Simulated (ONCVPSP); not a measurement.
## Pseudopotential generation for tin (Sn): ONCV, PBE, scalar-relativistic.

ONCVPSP 4.0.1 input, shortened (lines: element, Z, core and valence counts, functional; n l f; lmax; l rc ep ncon nbas qcut; lloc lpopt rc5 dvloc0; l nproj debl; icmod fcfact rcfact), PBE, scalar-relativistic:

```
  Sn 50.00    7    4        4      upf
    1    0    2.00
    2    0    2.00
    2    1    6.00
    3    0    2.00
    3    1    6.00
    3    2   10.00
    4    0    2.00
    4    1    6.00
    4    2   10.00
    5    0    2.00
    5    1    1.50
    3
    0    1.60    0.00    4    7    4.70
    1    1.75    0.00    3    8    7.50
    2    1.65    0.00    5    9   11.30
    3    1.90    0.11    3    7    6.50
    4    5    1.40    0.00
    0    2    1.30
    1    2    1.80
    2    2    1.70
    3    1    2.00
    1    0.50    0.00
```

(1) Does the generator finish with these settings?

## Answers

(1) No. ONCVPSP 4.0.1 stopped with "optimize: ERROR ps0norm > uunorm, code will stop": the continuity conditions at rc already need more norm inside rc than the all-electron wave has, so norm conservation cannot be met. It happened in the s channel.

Time and hardware: the ONCVPSP run behind this lasted 0.19 s of wall time on one thread (processor not recorded).
